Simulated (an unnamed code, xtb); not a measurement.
C2H9Si2+: which of two structures lies lower

We compare X, a singlet given by its coordinates, with Y, `C[Si+](C)[SiH3]`, a singlet. Both are isolated ions in the gas phase, relaxed with PBE0-D3(BJ)/def2-SVP.

X (Å):

```yaml
atoms:
  - { symbol: C, position_ang: [-2.0336, 0.5950, 0.4496] }
  - { symbol: C, position_ang: [-1.1799, -1.6513, -1.6957] }
  - { symbol: Si, position_ang: [-0.3362, 1.3750, 0.3974] }
  - { symbol: Si, position_ang: [-1.1317, -0.9775, 0.0162] }
  - { symbol: H, position_ang: [-2.5122, 0.6022, 1.4393] }
  - { symbol: H, position_ang: [-2.7250, 0.9640, -0.3218] }
  - { symbol: H, position_ang: [0.3532, 1.6527, 1.6756] }
  - { symbol: H, position_ang: [0.0303, 2.1467, -0.8101] }
  - { symbol: H, position_ang: [0.3528, -0.0840, 0.0122] }
  - { symbol: H, position_ang: [-0.7837, -1.8480, 1.1618] }
  - { symbol: H, position_ang: [-0.3077, -2.2914, -1.8957] }
  - { symbol: H, position_ang: [-1.2278, -0.8481, -2.4459] }
  - { symbol: H, position_ang: [-2.0891, -2.2689, -1.7958] }
```

Close contacts (Å): C1–Si3 1.87, C1–Si4 1.86, C2–Si4 1.84, Si3–Si4 2.51, C1–H5 1.10, C1–H6 1.10, C2–H11 1.10, C2–H12 1.10, C2–H13 1.10, Si3–H7 1.48, Si3–H8 1.48, Si3–H9 1.66, Si4–H9 1.73, Si4–H10 1.48.

Y (Å):

```yaml
atoms:
  - { symbol: C, position_ang: [-0.2917, -1.6377, 0.5756] }
  - { symbol: C, position_ang: [1.4248, 0.8930, -0.1210] }
  - { symbol: Si, position_ang: [0.1145, -0.2959, -0.6087] }
  - { symbol: Si, position_ang: [-0.9924, -0.1307, -2.6868] }
  - { symbol: H, position_ang: [-1.1798, -2.2207, 0.2956] }
  - { symbol: H, position_ang: [-0.4154, -1.2248, 1.5925] }
  - { symbol: H, position_ang: [0.5795, -2.3199, 0.6277] }
  - { symbol: H, position_ang: [0.9336, 1.8610, 0.1024] }
  - { symbol: H, position_ang: [2.1098, 1.0928, -0.9625] }
  - { symbol: H, position_ang: [1.9918, 0.5763, 0.7664] }
  - { symbol: H, position_ang: [-0.4988, -1.3280, -3.4261] }
  - { symbol: H, position_ang: [-2.4405, -0.2258, -2.3566] }
  - { symbol: H, position_ang: [-0.5875, 1.1575, -3.3049] }
```

Question: Which of the two would you expect CCSD(T)/def2-SVP + ΔMP2/def2-TZVPP electronic energies to favour?

Answer: Structure X; the calculation gives E(Y) − E(X) = +7.2 kcal/mol.

Level by level:

| level | geometry | E(Y) − E(X) (kcal/mol) | departure from the last row (kcal/mol) | job, with rough time for the two |
| --- | --- | --- | --- | --- |
| PBE0-D3(BJ)/def2-SVP | PBE0-D3(BJ)/def2-SVP | +5.2 | −1.9 | optimisation, 1.8 min |
| HF/def2-SVP | PBE0-D3(BJ)/def2-SVP | +1.1 | −6.1 | part of the CCSD(T) run |
| MP2/def2-SVP | PBE0-D3(BJ)/def2-SVP | +7.0 | −0.2 | part of the CCSD(T) run |
| CCSD(T)/def2-SVP | PBE0-D3(BJ)/def2-SVP | +5.5 | −1.6 | single point |
| CCSD(T)/def2-SVP + ΔMP2/def2-TZVPP | PBE0-D3(BJ)/def2-SVP | +7.2 |  | single point, 30 s |

The levels shown agree on the order. The largest departure from CCSD(T)/def2-SVP + ΔMP2/def2-TZVPP is that of HF/def2-SVP, 6.1 kcal/mol. A small imaginary or near-zero mode remains, so no thermal terms are given. Levels run at GFN2-xTB geometries aren't shown. The last row adds to CCSD(T) the change of the MP2 difference between the two basis sets, here +1.6 kcal/mol.

The correlated steps freeze 12 core orbitals. Codes used: unnamed code; the last row on 2 threads of AMD EPYC 7R43 64-Core Processor (Zen 3) on a shared host.
